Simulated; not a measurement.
Consider the ligand exchange at the Si–C bond: `N[SiH2]CS[SiH3]` + PH₃ → `N[SiH2]P` + `CS[SiH3]`.

Isolated molecules relaxed with PBE0-D4/def2-TZVP; ΔE leaves out vibrations. CCSD(T)/CBS is the MP2 limit (def2-TZVPP, def2-QZVPP) plus CCSD(T) − MP2 in def2-TZVPP, frozen cores. This one scheme is used for every species. Functionals use def2-TZVPP. One conformer a species, not always the lowest.

```
          species  ωB97M-V energy (Eh)
`N[SiH2]CS[SiH3]`          -1075.44813
              PH₃           -343.11573
       `N[SiH2]P`           -689.19746
       `CS[SiH3]`           -729.37128
```

(1) Work out ΔE.

Largest T1 diagnostic among the species: 0.013.

Answers

(1) ΔE = (-689.19746) + (-729.37128) − (-1075.44813) − (-343.11573) = -0.00488 Eh = -12.8 kJ/mol. CCSD(T)/CBS gives -14.5 kJ/mol.

The D4 term adds +5.6 kJ/mol with B3LYP and +3.4 kJ/mol with PBE0; it sums over pairs of atoms, weighted by their polarisabilities, and B3LYP, whose exchange is more repulsive, gets the larger term. In def2-TZVPP, CCSD(T) changes the Hartree–Fock value by +4.2 kJ/mol (the triples alone add +0.4 kJ/mol) and MP2 changes it by +5.5 kJ/mol.

B3LYP here is the variant with VWN-RPA as its local correlation; programs differ in this.

Wall-clock times of runs on species here: PBE0-D4/def2-TZVP vibrational analysis (3 runs), 8.5 to 77 s each. They ran on 2 to 4 threads of Arm Neoverse V2 (where recorded). Some shared hosts; development build.
